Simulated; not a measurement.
Consider the substitution at a C–Te bond: `BNC[TeH]` + H₂S → `BNCS` + H₂Te.

Program: an electronic-structure code. Geometries: PBE0-D4/def2-TZVP. ΔE: electronic, gas phase. CCSD(T)/CBS is the MP2 limit (def2-TZVPP, def2-QZVPP) plus CCSD(T) − MP2 in def2-TZVPP, frozen cores. This one scheme is used for every species. DFT in def2-TZVPP. B3LYP here is the variant with VWN-RPA as its local correlation; programs differ in this. def2 core potentials past Kr. For Te outer-core shells are correlated without core-valence functions, which leaves a few kJ/mol of doubt a bond. Each species was taken in one conformer, which may not be the lowest.

Question: Is it downhill or uphill in electronic energy at CCSD(T)/CBS, and by how much? (Best estimate.)

Answer: The calculation gave: Uphill: ΔE = +4.4 kcal/mol.

Question: What do these levels give: r2SCAN-D4, B3LYP-D4, ωB97M-V, B2PLYP, r2SCAN, PBE0, B3LYP, MP2/def2-TZVPP, CCSD(T)/def2-TZVPP, SCS-MP2/def2-QZVPP, MP2/CBS(def2), CCSD/CBS(def2)? (An estimate is asked.)

Answer: the program gave: r2SCAN-D4 3.0, B3LYP-D4 3.4, ωB97M-V 2.3, B2PLYP 3.2, r2SCAN 2.9, PBE0 2.3, B3LYP 2.6, MP2/def2-TZVPP 4.7, CCSD(T)/def2-TZVPP 3.6, SCS-MP2/def2-QZVPP 4.4, MP2/CBS(def2) 5.4, CCSD/CBS(def2) 3.9 kcal/mol.

Largest T1 diagnostic among the species: 0.013.

The D4 term adds +0.8 kcal/mol with B3LYP and +0.4 kcal/mol with PBE0; it sums over pairs of atoms, weighted by their polarisabilities, and B3LYP, whose exchange is more repulsive, gets the larger term. In def2-TZVPP, CCSD(T) changes the Hartree–Fock value by +2.6 kcal/mol (the triples alone add +0.4 kcal/mol) and MP2 changes it by +3.7 kcal/mol.

Wall times of runs on species here (3 to 10 atoms): B97M-V/def2-TZVPP single point (3 runs), 0.55 to 13 s each on 2 threads; r2SCAN-D4/def2-TZVPP single point (4 runs), 0.45 to 5.5 s each on 2 to 4 threads; wB97M-V/def2-TZVPP single point (4 runs), 0.7 to 15 s each on 2 to 4 threads; CCSD(T)/def2-TZVPP single point (4 runs), 0.3 s to 2.5 min each on 2 to 4 threads. They ran on Arm Neoverse V1 or Intel Xeon Platinum 8375C (where recorded). Some hosts were shared, so the times are rough. The program was a development build.
